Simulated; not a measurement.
A set of 12 reactions (isomerisation), with CCSD(T)/CBS values in kJ/mol:

| reaction | ΔE |
| --- | --- |
| `B/C=C/[Se][SiH3]` → `CC1[Se]B1[SiH3]` | -42.8 |
| `CC[SiH2]N` → `CN(C)[SiH3]` | 102.9 |
| `CC[Si]O` → `C=C(O)[SiH3]` | 119.7 |
| `[AlH2][SiH2]CS[SiH3]` → `[CH3][AlH][SiH2]S[SiH3]` | -106.2 |
| `CSB(O)F` → `OCB(F)S` | 177.5 |
| `BCC(O)[SiH3]` → `BOC[SiH2]C` | -185.6 |
| `C#CCCC` → `CC=C=CC` | -8.0 |
| `CC[SiH2][SiH2]F` → `CC(F)[SiH2][SiH3]` | 212.0 |
| `CC[SiH2]N` → `CCN[SiH3]` | 66.4 |
| `[SiH3][NH][AlH][SiH2]Cl` → `[NH2][AlH][SiH]([SiH3])Cl` | 45.0 |
| `C=COCCC` → `CC(=O)C(C)C` | -94.5 |
| `C[SiH2][NH][AlH2]` → `N[CH]([AlH2])[SiH3]` | 258.9 |

Program: an electronic-structure code. Geometries: PBE0-D4/def2-TZVP. ΔE: electronic, gas phase. CCSD(T)/CBS is the MP2 limit (def2-TZVPP, def2-QZVPP) plus CCSD(T) − MP2 in def2-TZVPP, frozen cores. Functionals use def2-TZVPP. B3LYP here is the variant with VWN-RPA as its local correlation; programs differ in this. For Se outer-core shells are correlated without core-valence functions, which leaves a few kJ/mol of doubt a bond. Scalar relativity is left out up to krypton. One conformer a species, not always the lowest. Close contacts that the SMILES don't draw, and that count in the energies: S···Al 2.52 Å in `[AlH2][SiH2]CS[SiH3]`; H···Al 1.98 Å in `[CH3][AlH][SiH2]S[SiH3]`.

**Question.** Give the mean, mean absolute and largest difference (level minus CCSD(T)/CBS, kJ/mol) for: PBE-D4, B3LYP-D4, ωB97X-V, ωB97M-V, B2PLYP, PBE, PBE0, B3LYP, SCS-MP2/def2-TZVPP, CCSD(T)/def2-TZVPP, HF/def2-QZVPP, SCS-MP2/def2-QZVPP, HF/CBS(def2), MP2/CBS(def2). (Estimate.)

**Answer.** Computed: 
| level | mean | mean absolute | largest |
| --- | --- | --- | --- |
| PBE-D4 | -9.6 | 10.0 | -25.7 |
| B3LYP-D4 | -3.4 | 7.3 | -19.0 |
| ωB97X-V | -3.9 | 5.4 | -11.7 |
| ωB97M-V | -0.7 | 3.7 | -8.0 |
| B2PLYP | -0.9 | 4.0 | 10.8 |
| PBE | -9.5 | 10.4 | -26.3 |
| PBE0 | -6.4 | 6.9 | -19.0 |
| B3LYP | -3.4 | 8.0 | -19.8 |
| SCS-MP2/def2-TZVPP | 1.7 | 5.2 | 10.4 |
| CCSD(T)/def2-TZVPP | -1.2 | 1.8 | -4.5 |
| HF/def2-QZVPP | 3.9 | 10.8 | 44.5 |
| SCS-MP2/def2-QZVPP | 2.6 | 5.2 | 9.9 |
| HF/CBS(def2) | 4.0 | 10.9 | 44.7 |
| MP2/CBS(def2) | 3.4 | 5.9 | 12.5 |

The largest T1 diagnostic in the set is 0.015, for `CC1[Se]B1[SiH3]` (customary mark 0.02).

CCSD(T)/CBS is a level of theory with its own doubt, and the functionals carry their triple-zeta basis error, so these figures describe this set and don't rank the functionals.

Wall times of runs on species here (9 to 16 atoms): PBE-D4/def2-TZVPP single point (23 runs), 1.6 to 10 s each on 2 to 4 threads, plus one NVIDIA H100 GPU for 2 of the runs; B97M-V/def2-TZVPP single point (12 runs), 4.3 to 21 s each on 2 to 4 threads; MP2/def2-QZVPP single point (23 runs), 9 to 54 s each on 2 to 4 threads, plus one NVIDIA H100 GPU for 2 of the runs; CCSD(T)/def2-TZVPP single point (23 runs), 19 s to 20 min each on 2 to 4 threads, plus one NVIDIA H100 GPU for 2 of the runs. They ran on various AMD EPYC, Arm Neoverse and Intel Xeon processors (where recorded). Some hosts and some GPUs were shared with other jobs. The program was a development build.
